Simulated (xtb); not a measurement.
Species: C3H7N, SMILES `C/C=C\N` (charge 0, multiplicity 1).

Task: Give a relaxed geometry from GFN2-xTB in xtb 6.7.1.

Result: One answer among several that fit: the end point of this relaxation (other conformers can exist; outside a Z-matrix the atoms follow the SMILES, hydrogens last).
Z-matrix (Å, degrees):
```
C
C 1 1.3307
H 1 1.0790 2 118.31
H 2 1.0817 1 120.00 3 1.27
N 2 1.3879 4 113.46 1 175.95
H 5 1.0085 2 114.96 4 34.11
H 5 1.0096 6 112.73 2 -133.59
C 1 1.4980 3 115.98 2 -178.50
H 8 1.0884 1 110.24 3 -33.90
H 8 1.0894 9 108.27 1 122.48
H 8 1.0913 9 107.85 10 116.38
```
